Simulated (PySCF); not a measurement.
Nuclear repulsion and electron count by hand

System: CaF2 (SMILES [F][Ca][F]), singlet, at a GFN2-xTB geometry (such geometries of metal compounds can be far from the true shape). Level: PySCF with REVPBE/def2-SVP. Sums are taken with unrounded values, so a last digit can differ.

Coordinates (Å):

```
atom         x         y         z
----  --------  --------  --------
Ca1    0.48464  -0.07970  -0.18177
F2    -0.72535   1.23564  -0.79919
F3    -0.35162  -1.05853   1.20312
```

Work out the nuclear repulsion energy and the numbers of alpha and beta electrons.

In atomic units each pair adds Z_i Z_j / r_ij, with r in bohr (1 bohr = 0.529177 Å).
| pair | r (Å) | r (bohr) | Z_i Z_j | term (Eh) |
|---|---|---|---|---|
| Ca1-F2 | 1.8909 | 3.5732 | 180 | 50.3747 |
| Ca1-F3 | 1.8909 | 3.5732 | 180 | 50.3747 |
| F2-F3 | 3.0679 | 5.7975 | 81 | 13.9715 |
The sum is 114.7209 Eh; PySCF gives 114.7209 Eh. The atomic numbers add up to 38, so at charge +0 there are 38 electrons; multiplicity 1 means 0 unpaired, so 19 alpha and 19 beta.
